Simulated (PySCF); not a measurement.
PySCF was given this input:
```python
from pyscf import gto, scf, dft

mol = gto.M(
    atom='''
Te   -0.002481    0.002450    0.128228
Cl    1.616798    1.970155   -0.202622
Cl   -1.609208   -1.977650   -0.189606
''',
    basis='def2-svp',
    ecp={'Te': 'def2-svp'},
    charge=-1,
    spin=1,
    verbose=4,
)

mf = dft.UKS(mol)
mf.xc = 'pbe0'
mf.kernel()
```

### Question
What is the computed <S^2> (PBE0/def2-SVP run with PySCF)?

### Answer
0.752

### Question
Predict the nuclear repulsion energy from PBE0/def2-SVP.

### Answer
198.0350 Eh

### Question
Estimate the total energy that PBE0/def2-SVP returns for this input.

### Answer
-1187.9394 Eh

### Question
Give the Mulliken (on the basis functions themselves) charges in atom order at the level PBE0/def2-SVP.

### Answer
Te1 0.06, Cl2 -0.53, Cl3 -0.53

### Question
What number of basis functions does PBE0/def2-SVP give?

### Answer
62

These values belong to the state on which the SCF converged, which isn't shown to be the lowest.
